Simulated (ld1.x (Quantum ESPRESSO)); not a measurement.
# selenium RRKJ: all-electron and pseudo phase curves

- Element: selenium (Se)
- Generator: ld1.x (Quantum ESPRESSO) 7.5
- Type: norm-conserving RRKJ (Kleinman–Bylander form)
- Functional: LDA (PZ)
- Relativity: scalar-relativistic
- Frozen core: [Ne] 3s2
- Valence charge: 22
- Reference configuration: 3p6 3d10 4s2 4p3.5 (charge +0.5)
- Partial waves: 4s (bound): rc 2.10 bohr; 3p (bound): rc 1.32 bohr; 3d (bound): rc 0.98 bohr
- Local potential: all-electron potential smoothed inside 1.12 bohr (lloc = -1)
- Core correction: a·sin(br)/r model core inside 0.50 bohr
- rho0: 0.02

Occupied shells without a wave of their own: 4p. They enter only through the test configuration that unscreens the potential, and ld1.x also counts them in the model core charge.

The phase is arctan(r·u′/u) with u = r·R(r), unwrapped; energies in Ry, scanned from -14 to 5 Ry. A pole is an energy at which the radial function vanishes at the test radius. The pseudo phase is shifted by a multiple of π to meet the all-electron one at the reference energy, and phase errors are pseudo minus all-electron; the curves can meet again beyond the range given. Levels narrower than the energy grid can be missing from the lists of poles. n/a: not evaluated, since a narrow level or a reset projector energy made the automatic matching unsafe.

```csv
channel,radius (bohr),reference energy (Ry),"poles, all-electron","poles, pseudo",unbroken range about the reference energy with phases within 0.05 rad,phase error 1 Ry above the reference energy (rad)
s,2.29,-1.62,-0.54,"-3.48, -0.53",above -3.4,+0.002
p,2.29,-11.59,0.85,1.20,n/a,n/a
d,2.29,-4.29,"-4.28, 3.26","-4.28, 3.47",below 0.3,+0.000
```

Note: ghost state, extra bound levels that the all-electron valence spectrum of the same l lacks: s at -47.8 eV. A true bound ghost makes a file unfit for plane-wave use. The potential misses its own reference levels by up to 1.1 eV, so it is not fit for use. ld1.x takes every shell without a wave as core, so the model core holds the 4p electrons as well and exchange and correlation see them twice. This cancels in the reference configuration, but the file is broken for other ones, and its errors say nothing about a proper core correction.

Phases in the d channel:

```json
{"E (Ry)": "-14.00", "all-electron": "1.453", "pseudo": "1.453"}
{"E (Ry)": "-13.52", "all-electron": "1.451", "pseudo": "1.451"}
{"E (Ry)": "-13.04", "all-electron": "1.449", "pseudo": "1.449"}
{"E (Ry)": "-12.56", "all-electron": "1.446", "pseudo": "1.446"}
{"E (Ry)": "-12.08", "all-electron": "1.444", "pseudo": "1.444"}
{"E (Ry)": "-11.60", "all-electron": "1.441", "pseudo": "1.441"}
{"E (Ry)": "-11.12", "all-electron": "1.438", "pseudo": "1.438"}
{"E (Ry)": "-10.64", "all-electron": "1.435", "pseudo": "1.435"}
{"E (Ry)": "-10.16", "all-electron": "1.432", "pseudo": "1.432"}
{"E (Ry)": "-9.68", "all-electron": "1.428", "pseudo": "1.428"}
{"E (Ry)": "-9.20", "all-electron": "1.425", "pseudo": "1.425"}
{"E (Ry)": "-8.72", "all-electron": "1.420", "pseudo": "1.420"}
{"E (Ry)": "-8.24", "all-electron": "1.416", "pseudo": "1.416"}
{"E (Ry)": "-7.76", "all-electron": "1.411", "pseudo": "1.411"}
{"E (Ry)": "-7.28", "all-electron": "1.405", "pseudo": "1.405"}
{"E (Ry)": "-6.80", "all-electron": "1.399", "pseudo": "1.399"}
{"E (Ry)": "-6.32", "all-electron": "1.392", "pseudo": "1.392"}
{"E (Ry)": "-5.84", "all-electron": "1.384", "pseudo": "1.384"}
{"E (Ry)": "-5.36", "all-electron": "1.374", "pseudo": "1.374"}
{"E (Ry)": "-4.88", "all-electron": "1.360", "pseudo": "1.360"}
{"E (Ry)": "-4.40", "all-electron": "1.302", "pseudo": "1.302"}
{"E (Ry)": "-3.92", "all-electron": "-1.782", "pseudo": "-1.782"}
{"E (Ry)": "-3.44", "all-electron": "-1.805", "pseudo": "-1.805"}
{"E (Ry)": "-2.96", "all-electron": "-1.827", "pseudo": "-1.827"}
{"E (Ry)": "-2.48", "all-electron": "-1.852", "pseudo": "-1.852"}
{"E (Ry)": "-2.00", "all-electron": "-1.885", "pseudo": "-1.885"}
{"E (Ry)": "-1.52", "all-electron": "-1.931", "pseudo": "-1.929"}
{"E (Ry)": "-1.04", "all-electron": "-1.998", "pseudo": "-1.995"}
{"E (Ry)": "-0.56", "all-electron": "-2.110", "pseudo": "-2.103"}
{"E (Ry)": "-0.08", "all-electron": "-2.329", "pseudo": "-2.309"}
{"E (Ry)": "0.40", "all-electron": "-2.841", "pseudo": "-2.778"}
{"E (Ry)": "0.88", "all-electron": "-3.712", "pseudo": "-3.621"}
{"E (Ry)": "1.36", "all-electron": "-4.239", "pseudo": "-4.187"}
{"E (Ry)": "1.84", "all-electron": "-4.466", "pseudo": "-4.433"}
{"E (Ry)": "2.32", "all-electron": "-4.585", "pseudo": "-4.560"}
{"E (Ry)": "2.80", "all-electron": "-4.660", "pseudo": "-4.638"}
{"E (Ry)": "3.28", "all-electron": "-4.715", "pseudo": "-4.694"}
{"E (Ry)": "3.76", "all-electron": "-4.761", "pseudo": "-4.738"}
{"E (Ry)": "4.24", "all-electron": "-4.803", "pseudo": "-4.777"}
{"E (Ry)": "4.72", "all-electron": "-4.847", "pseudo": "-4.815"}
```

Timing: the calculation behind this took 4.7 s (wall time) on one thread (processor not recorded).
